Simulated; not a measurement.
Task: Coulomb parameter of the 3d shell of neutral chromium in the model configuration [Ar] 3d3.5 4s1 4p1.5, as a second difference U = [E(n + 0.5) + E(n - 0.5) - 2 E(n)] / (0.5)^2 with all orbitals relaxed. "Bare": the charge of the atom changes with n. "Screened": the 4p shell takes up the change at fixed total charge, which measures U(3d,3d) + U(4p,4p) - 2 U(3d,4p). Calculated with a radial shooting solver on a logarithmic mesh with Libxc functionals: scalar-relativistic Kohn-Sham, SCAN, spin-unpolarised, spherical densities, finite nucleus; meta-GGA in the generalised Kohn-Sham scheme; Fermi nuclear charge, rms radius 3.6452 fm. Estimate both.

Result: U(bare) = 11.508 eV, U(screened by 4p) = 4.737 eV, against the Slater integral F0(3d,3d) = 20.668 eV with frozen orbitals. The step up makes a negative ion, whose loosely bound charge lowers the bare value.

Time and hardware: 5 timed runs behind this took 0.07 to 0.08 s of wall time each (median 0.07 s), on one thread (processor not recorded).
